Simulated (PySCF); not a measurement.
## Trend along the halogens: MHg molecules

PBE0 with double-zeta basis sets in PySCF, for the lowest determinant that a PBE0 search found; no spin–orbit coupling. De refers to high-spin ground-configuration atoms. A positive dipole means M(−)Hg(+).

```
 M                   basis  state (unpaired electrons)  Re (Å)  ωe (cm⁻¹)  De (eV)  μ (D)
 F                def2-SVP               doublet (σ ↑)   2.058        427     1.24   2.77
Cl  cc-pVDZ-PP/cc-pV(D+d)Z               doublet (σ ↑)   2.414        260     1.07   2.84
Br              cc-pVDZ-PP               doublet (σ ↑)   2.564        170     0.86   2.56
 I                def2-SVP               doublet (σ ↑)   2.826        113     0.55   2.45
At                def2-SVP               doublet (σ ↑)   2.940       90.2     0.46   2.07
```

The shortest bond is that of HgF (2.058 Å), the longest that of HgAt (2.940 Å).

The rows differ in basis set, which adds steps of its own.

Down a group the atoms grow and get heavier, so bonds lengthen and wavenumbers fall; this series shows no clear exception.

Weak bonds: HgAt. Basis-set superposition, not corrected here, can be much of De in a small basis, most of all at correlated wavefunction levels. Functionals without a dispersion term scatter widely for such bonds, and LDA overbinds them. These are scalar-relativistic numbers at best; spin–orbit coupling would shift them, the dissociation energy most. States were picked by a PBE0 search and need not be the measured ground states.
